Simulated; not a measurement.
Geometry optimisation, DFT PBE-D3(BJ), scalar-relativistic, plane waves, PAW.

Input:

```yaml
crystal:
  lattice:
    - [9.63, 0.0, 0.0]
    - [4.815, 8.339825, 0.0]
    - [0.0, 0.0, 17.21304]
  atoms:
    - { symbol: Mg, position: [0.0, 0.0, 0.05809549] }
    - { symbol: Mg, position: [0.33333333, 0.0, 0.05809549] }
    - { symbol: Mg, position: [0.66666667, 0.0, 0.05809549] }
    - { symbol: Mg, position: [1.0e-08, 0.33333332, 0.05809549] }
    - { symbol: Mg, position: [0.33333334, 0.33333332, 0.05809549] }
    - { symbol: Mg, position: [0.66666667, 0.33333332, 0.05809549] }
    - { symbol: Mg, position: [1.0e-08, 0.66666664, 0.05809549] }
    - { symbol: Mg, position: [0.33333335, 0.66666664, 0.05809549] }
    - { symbol: Mg, position: [0.66666668, 0.66666664, 0.05809549] }
    - { symbol: Mg, position: [-0.11111111, 0.22222221, 0.20952255] }
    - { symbol: Mg, position: [0.22222223, 0.22222221, 0.20952255] }
    - { symbol: Mg, position: [0.55555556, 0.22222221, 0.20952255] }
    - { symbol: Mg, position: [-0.1111111, 0.55555553, 0.20952255] }
    - { symbol: Mg, position: [0.22222223, 0.55555553, 0.20952255] }
    - { symbol: Mg, position: [0.55555557, 0.55555553, 0.20952255] }
    - { symbol: Mg, position: [-0.11111109, 0.88888885, 0.20952255] }
    - { symbol: Mg, position: [0.22222224, 0.88888885, 0.20952255] }
    - { symbol: Mg, position: [0.55555557, 0.88888885, 0.20952255] }
    - { symbol: Mg, position: [0.0, 0.0, 0.36094961] }
    - { symbol: Mg, position: [0.33333333, 0.0, 0.36094961] }
    - { symbol: Mg, position: [0.66666667, 0.0, 0.36094961] }
    - { symbol: Mg, position: [1.0e-08, 0.33333332, 0.36094961] }
    - { symbol: Mg, position: [0.33333334, 0.33333332, 0.36094961] }
    - { symbol: Mg, position: [0.66666667, 0.33333332, 0.36094961] }
    - { symbol: Mg, position: [1.0e-08, 0.66666664, 0.36094961] }
    - { symbol: Mg, position: [0.33333335, 0.66666664, 0.36094961] }
    - { symbol: Mg, position: [0.66666668, 0.66666664, 0.36094961] }
    - { symbol: Al, position: [0.88888891, 0.88888885, 0.47365486] }
basis:
  ecutwfc: 420.0
kpoints:
  mp_grid: { grid: [2, 2, 1] }
hamiltonian:
  xc: pbe
  dispersion: d3bj
scf:
  occupations: { method: gaussian, width: 0.1 }
  lower_state_search: "off"
relax:
  f_tol: 0.03
  max_steps: 60
  adjacent_minimum: "off"
  constraints: [{ sites: [0, 1, 2, 3, 4, 5, 6, 7, 8] }]
```

Command:

```bash
$ dft run input.yaml --threads 4 --pin off --max-ram 10240MiB --backend cpu --events-out ev --progress --plain --runs-dir out
```

Where does it end, and by what steps?

The forces met the threshold. Limits of this set-up: coarse k mesh, thin slab, slab without dipole correction, a typed lattice constant that wasn't relaxed here. After 5 steps the energy has fallen by 0.197 eV; Al28 moved furthest, 0.32 Å.

```json
{"step": "0", "energy less start (eV)": "0.0000", "largest force component (eV/Å)": "0.831", "accepted": "yes"}
{"step": "1", "energy less start (eV)": "-0.1170", "largest force component (eV/Å)": "0.360", "accepted": "yes"}
{"step": "2", "energy less start (eV)": "-0.1598", "largest force component (eV/Å)": "0.268", "accepted": "yes"}
{"step": "3", "energy less start (eV)": "-0.1890", "largest force component (eV/Å)": "0.155", "accepted": "yes"}
{"step": "4", "energy less start (eV)": "-0.1955", "largest force component (eV/Å)": "0.062", "accepted": "yes"}
{"step": "5", "energy less start (eV)": "-0.1970", "largest force component (eV/Å)": "0.017", "accepted": "yes"}
```

```xyz
28
Lattice="9.6300 0.0000 0.0000 4.8150 8.3398 0.0000 0.0000 0.0000 17.2130" Properties=species:S:1:pos:R:3
Mg 0.000 0.000 1.000
Mg 3.210 0.000 1.000
Mg 6.420 0.000 1.000
Mg 1.605 2.780 1.000
Mg 4.815 2.780 1.000
Mg 8.025 2.780 1.000
Mg 3.210 5.560 1.000
Mg 6.420 5.560 1.000
Mg 9.630 5.560 1.000
Mg 0.005 1.859 3.575
Mg 3.210 1.853 3.589
Mg 6.415 1.859 3.575
Mg 1.603 4.626 3.575
Mg 4.817 4.626 3.575
Mg 8.025 4.633 3.642
Mg 3.210 7.413 3.545
Mg 6.428 7.415 3.575
Mg 9.622 7.415 3.575
Mg 0.009 0.005 6.103
Mg 3.210 -0.005 6.169
Mg 6.411 0.005 6.103
Mg 1.601 2.782 6.169
Mg 4.819 2.782 6.169
Mg 8.025 2.756 6.221
Mg 3.210 5.549 6.103
Mg 6.400 5.572 6.221
Mg 9.650 5.572 6.221
Al 12.840 7.413 8.473
```

Whether the end is a true minimum wasn't checked by a vibrational analysis.

Run time: 22 s on 4 threads of Intel(R) Xeon(R) Platinum 8488C (Sapphire Rapids) (shared host), peak memory 2.2 GiB.
